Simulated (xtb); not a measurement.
xtb input (GFN1-xTB):

```bash
xtb mol.xyz --gfn 1 --sp --chrg 1 --uhf 0
```
mol.xyz:
```
7

N      0.31261472     1.25451090    -0.39641471
H      0.18725928     0.25330699    -0.16296087
H     -0.50712005     1.58855477    -0.90975843
H      1.14800761     1.37990138    -0.97317105
F     -0.35123797    -1.28732517     0.42712043
H     -0.26783118    -2.21185749     0.50966478
H      0.41252304     1.79444460     0.46704467
```

Output:

```
           -------------------------------------------------
          |                Calculation Setup                |
           -------------------------------------------------

molecular fragmentation (1/2 indicates fragments):
1111221
# atoms in fragment 1/2:     5     2
 fragment masses (1/2) :       18.04       20.01
CMA distance (Bohr)    :   5.284
constraining FC (au)   :  0.0500

           -------------------------------------------------
          |                 G F N 1 - x T B                 |
           -------------------------------------------------

        Reference                      10.1021/acs.jctc.7b00118
      * Hamiltonian:
        H0-scaling (s, p, d)           1.850000    2.250000    2.000000
        zeta-weighting                 0.000000
      * Dispersion:
        s8                             2.400000
        a1                             0.630000
        a2                             5.000000
        s9                             0.000000
      * Repulsion:
        kExp                           1.500000
        rExp                           1.000000
      * Coulomb:
        alpha                          2.000000
        third order                    atomic
        anisotropic                    false
      * Halogen bond correction:
        rad-scale                      1.300000
        damping                        0.440000

          ...................................................
          :                      SETUP                      :
          :.................................................:
          :  # basis functions                  18          :
          :  # atomic orbitals                  18          :
          :  # shells                           14          :
          :  # electrons                        16          :
          :  # halogen bonds                     0          :
          :  max. iterations                   250          :
          :  Hamiltonian                  GFN1-xTB          :
          :  restarted?                      false          :
          :  GBSA solvation                  false          :
          :  PC potential                    false          :
          :  electronic temp.          300.0000000     K    :
          :  accuracy                    1.0000000          :
          :  -> integral cutoff          0.2500000E+02      :
          :  -> integral neglect         0.1000000E-07      :
          :  -> SCF convergence          0.1000000E-05 Eh   :
          :  -> wf. convergence          0.2000000E-04 e    :
          :  Broyden damping             0.4000000          :
          :  net charge                          1          :
          :  unpaired electrons                  0          :
          ...................................................

 iter      E             dE          RMSdq      gap      omega  full diag
   1    -10.6455039 -0.106455E+02  0.461E+00   10.46       0.0  T
   2    -10.6682740 -0.227700E-01  0.249E+00    9.53       1.0  T
   3    -10.6711819 -0.290797E-02  0.896E-01    8.15       1.0  T
   4    -10.6712565 -0.745469E-04  0.200E-02    7.96       1.9  T
   5    -10.6712574 -0.980143E-06  0.973E-03    7.98       3.9  T
   6    -10.6712577 -0.278173E-06  0.125E-03    8.00      30.1  T
   7    -10.6712577 -0.222814E-08  0.148E-04    8.01     256.1  T
   8    -10.6712577 -0.540279E-10  0.507E-05    8.01     745.8  T

   *** convergence criteria satisfied after 8 iterations ***

         #    Occupation            Energy/Eh            Energy/eV
      -------------------------------------------------------------
         1        2.0000           -1.0858904             -29.5486
         2        2.0000           -1.0283207             -27.9820
         3        2.0000           -0.8656117             -23.5545
         4        2.0000           -0.8649354             -23.5361
         5        2.0000           -0.8618977             -23.4534
         6        2.0000           -0.7706692             -20.9710
         7        2.0000           -0.7297799             -19.8583
         8        2.0000           -0.7295845             -19.8530 (HOMO)
         9                         -0.4353916             -11.8476 (LUMO)
        10                         -0.3445595              -9.3759
        11                         -0.3391099              -9.2276
        12                         -0.3379806              -9.1969
        13                         -0.3005389              -8.1781
       ...                                ...                  ...
        18                          0.4929764              13.4146
      -------------------------------------------------------------
                  HL-Gap            0.2941929 Eh            8.0054 eV
             Fermi-level           -0.5824881 Eh          -15.8503 eV

 SCC (total)                   0 d,  0 h,  0 min,  0.006 sec
 SCC setup                      ...        0 min,  0.000 sec (  2.886%)
 Dispersion                     ...        0 min,  0.000 sec (  1.610%)
 classical contributions        ...        0 min,  0.000 sec (  0.733%)
 integral evaluation            ...        0 min,  0.002 sec ( 26.172%)
 iterations                     ...        0 min,  0.002 sec ( 32.106%)
 molecular gradient             ...        0 min,  0.002 sec ( 31.548%)
 printout                       ...        0 min,  0.000 sec (  4.446%)

         :::::::::::::::::::::::::::::::::::::::::::::::::::::
         ::                     SUMMARY                     ::
         :::::::::::::::::::::::::::::::::::::::::::::::::::::
         :: total energy             -10.589423159458 Eh    ::
         :: gradient norm              0.013380742660 Eh/a0 ::
         :: HOMO-LUMO gap              8.005395464722 eV    ::
         ::.................................................::
         :: SCC energy               -10.671257730366 Eh    ::
         :: -> electrostatic           0.154166795758 Eh    ::
         :: repulsion energy           0.082671090410 Eh    ::
         :: dispersion energy         -0.000836519502 Eh    ::
         :: halogen bond corr.         0.000000000000 Eh    ::
         :: add. restraining           0.000000000000 Eh    ::
         :: total charge               1.000000000000 e     ::
         :::::::::::::::::::::::::::::::::::::::::::::::::::::

           -------------------------------------------------
          |                Property Printout                |
           -------------------------------------------------

    * Orbital Energies and Occupations

         #    Occupation            Energy/Eh            Energy/eV
      -------------------------------------------------------------
         1        2.0000           -1.0858904             -29.5486
         2        2.0000           -1.0283207             -27.9820
         3        2.0000           -0.8656117             -23.5545
         4        2.0000           -0.8649354             -23.5361
         5        2.0000           -0.8618977             -23.4534
         6        2.0000           -0.7706692             -20.9710
         7        2.0000           -0.7297799             -19.8583
         8        2.0000           -0.7295845             -19.8530 (HOMO)
         9                         -0.4353916             -11.8476 (LUMO)
        10                         -0.3445595              -9.3759
        11                         -0.3391099              -9.2276
        12                         -0.3379806              -9.1969
        13                         -0.3005389              -8.1781
        14                         -0.0545787              -1.4852
        15                         -0.0545559              -1.4845
        16                         -0.0449171              -1.2223
Note: The following floating-point exceptions are signalling: IEEE_DENORMAL
normal termination of xtb
        17                          0.0536946               1.4611
        18                          0.4929764              13.4146
      -------------------------------------------------------------
                  HL-Gap            0.2941929 Eh            8.0054 eV
             Fermi-level           -0.5824881 Eh          -15.8503 eV

  Mulliken/CM5 charges         n(s)   n(p)   n(d)
     1N    -0.28187 -0.98874   1.457  3.825  0.000
     2H     0.31850  0.49988   0.681  0.000  0.000
     3H     0.30695  0.48484   0.693  0.000  0.000
     4H     0.30454  0.48251   0.695  0.000  0.000
     5F    -0.41382 -0.48887   1.821  5.593  0.000
     6H     0.45876  0.52554   0.541  0.000  0.000
     7H     0.30695  0.48484   0.693  0.000  0.000

Wiberg/Mayer (AO) data.
largest (>0.10) Wiberg bond orders for each atom

 ---------------------------------------------------------------------------
     #   Z sym  total        # sym  WBO       # sym  WBO       # sym  WBO
 ---------------------------------------------------------------------------
     1   7 N    3.562 --     4 H    0.901     7 H    0.899     3 H    0.899
                             2 H    0.845
     2   1 H    0.917 --     1 N    0.845
     3   1 H    0.904 --     1 N    0.899
     4   1 H    0.905 --     1 N    0.901
     5   9 F    0.874 --     6 H    0.788
     6   1 H    0.789 --     5 F    0.788
     7   1 H    0.904 --     1 N    0.899
 ---------------------------------------------------------------------------

Topologies differ in total number of bonds
Writing topology from bond orders to xtbtopo.mol

 dipole moment from electron density (au)
     X       Y       Z
   0.6337   1.1792  -0.5996  total (Debye):    3.728

           -------------------------------------------------
          | TOTAL ENERGY              -10.589423159458 Eh   |
          | GRADIENT NORM               0.013380742660 Eh/α |
          | HOMO-LUMO GAP               8.005395464722 eV   |
           -------------------------------------------------

------------------------------------------------------------------------
------------------------------------------------------------------------
 total:
 SCF:
```

It need not be the lowest isomer of its formula.
